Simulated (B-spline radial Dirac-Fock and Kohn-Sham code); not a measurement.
**Core-level shifts of neptunium with charge state**

The computed values come from an atomic code on a B-spline grid: relaxed Dirac-Fock hole states (ΔSCF) with Breit and QED corrections and a finite nucleus. Each ion is free and in its tabulated ground configuration. The model has no electron correlation.

Reference: Np³¹⁺, [Kr] 4d10 4f14 5s2, with L1 23366.6 eV, M1 6654.5 eV, M5 4575.0 eV, N1 2379.1 eV, N4 1685.0 eV. Shifts from it, in eV (a dash: the subshell is empty, belongs to an open shell averaged over j, or its hole state is left out as unreliable):

| ion | configuration | L1 | M1 | M5 | N1 | N4 |
| --- | --- | --- | --- | --- | --- | --- |
| Np³²⁺ | [Kr] 4d10 4f14 5s1 | +50.3 | +47.6 | +48.8 | – | +45.2 |
| Np³³⁺ | [Kr] 4d10 4f14 | +101.9 | +96.6 | +98.2 | +89.5 | +90.9 |
| Np³⁴⁺ | [Kr] 4d10 4f13 | +177.2 | +172.3 | +173.6 | +155.0 | +153.5 |
| Np³⁵⁺ | [Kr] 4d10 4f12 | ? | ? | ? | ? | ? |

Problem. Give the missing shifts for Np³⁵⁺.

Solution. L1 +254.1, M1 +249.4, M5 +250.4, N1 +221.5, N4 +217.0 (eV).
